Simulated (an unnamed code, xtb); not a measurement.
# CH3Cl2F2MoN: where a starting geometry ends

The starting geometry of this gas-phase singlet is a given trial structure with two atoms exchanged.

```xyz
10

C     0.4543   -1.8642   -0.0019
Cl   -1.3380    2.8573    1.4596
Cl    2.3117    0.7917   -0.3354
F    -1.8096    0.7411   -0.2521
F    -0.0579    1.3641    0.1824
Mo   -0.8653    2.9172   -0.9472
N    -0.3097   -0.6191   -0.3874
H     1.3734   -1.4563    0.4754
H    -0.2700   -2.3587    0.7046
H     0.5941   -2.4243   -0.8949
```

Problem. Guess where an optimisation with r2SCAN-D4/def2-SVP ends from this start.

Solution. It ends as a structure given below by its coordinates. Distances that change by over a tenth: F4–Mo6 (2.47 → 1.86 Å), F5–Mo6 (2.08 → 1.86 Å). Contacts that close: Cl3–Mo6 (3.87 → 2.32 Å), Mo6–N7 (3.62 → 1.69 Å).

The energy falls by 19.49 eV over 30 steps:

| step | E − E(last) (eV) |
| --- | --- |
| 1 | 19.495 |
| 4 | 12.907 |
| 7 | 9.782 |
| 11 | 7.044 |
| 14 | 5.114 |
| 17 | 3.624 |
| 20 | 1.332 |
| 24 | 0.096 |
| 27 | 0.002 |
| 30 | 0.000 |

Final geometry (Å):

```yaml
atoms:
  - { symbol: C, position_ang: [0.2319, -1.7091, 0.4175] }
  - { symbol: Cl, position_ang: [-1.6643, 2.0364, 1.2803] }
  - { symbol: Cl, position_ang: [1.2126, 1.5546, -2.1546] }
  - { symbol: F, position_ang: [-1.5910, 1.2365, -1.5022] }
  - { symbol: F, position_ang: [1.1708, 2.1143, 0.6869] }
  - { symbol: Mo, position_ang: [-0.1609, 1.2774, -0.3098] }
  - { symbol: N, position_ang: [0.0468, -0.3492, 0.0856] }
  - { symbol: H, position_ang: [0.9632, -1.8058, 1.2374] }
  - { symbol: H, position_ang: [-0.7297, -2.1514, 0.7288] }
  - { symbol: H, position_ang: [0.6036, -2.2550, -0.4668] }
```

From the same start GFN2-xTB reaches the same bonding as this run.

From so rough a start the end depends on the optimiser's path, so another program may land elsewhere. The end wasn't checked by frequencies. Atoms past krypton carry core potentials, without spin–orbit terms. Run with the unnamed code, 3 min on 2 threads of Arm Neoverse V2 (shared host).
